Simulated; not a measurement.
**Ligand exchange: C4H10S + C3H9BS → C3H8S2 + C4H11B**

Species: C4H10S `CCCCS`, singlet; C3H9BS `CC(C)BS`, singlet; C3H8S2 (1,3-propanedithiol) `SCCCS`, singlet; C4H11B `CBC(C)C`, singlet. The partners trade CH3 for SH: C–CH3 and B–SH bonds give way to C–SH and B–CH3.

Shapes, held fixed at every level: PBE0-D4/def2-TZVP. Flexible molecules stand in one conformer, not always the lowest. Programs: an electronic-structure code. The zero-point and thermal change to 298 K, harmonic and unscaled (PBE0-D4/def2-TZVP), is -6.7 kJ/mol.

```
               level                   kind  ΔH(298 K) (kJ/mol)  less CCSD(T)/CBS estimate
       HF/def2-TZVPP           Hartree–Fock               +94.5                       -1.1
   PBE-D4/def2-TZVPP                    GGA               +95.7                       +0.1
 B3LYP-D4/def2-TZVPP          global hybrid               +93.2                       -2.4
      MP2/def2-TZVPP    perturbation theory               +99.9                       +4.3
       CCSD/def2-SVP  coupled cluster or CI              +112.0                      +16.4
  CCSD(T)/def2-TZVPP  coupled cluster or CI               +98.9                       +3.3
     CCSD/def2-TZVPP  coupled cluster or CI               +97.5                       +1.9
CCSD(T)/CBS estimate  coupled cluster or CI               +95.6                        0.0
```

The highest level, CCSD(T)/CBS estimate, gives ΔH(298 K) = +95.6 kJ/mol; the levels span +93.2 to +112.0. The column of differences is taken from that level and isn't an error. No measured value is set beside it here. The CBS estimate extrapolates MP2 from def2-TZVPP and def2-QZVPP and adds CCSD(T) − MP2 in the triple-zeta set, cores frozen.

Run times: 20 of the runs behind this (inputs of 13 to 16 atoms) needed 1.9 s to 18 min of wall time each (median 14 s), on 2 to 4 threads of Arm Neoverse V1 or Intel Xeon 6975P-C (where recorded), plus one NVIDIA H100 GPU for 2 of the runs. Some hosts and some GPUs were shared, and the program was a development build.
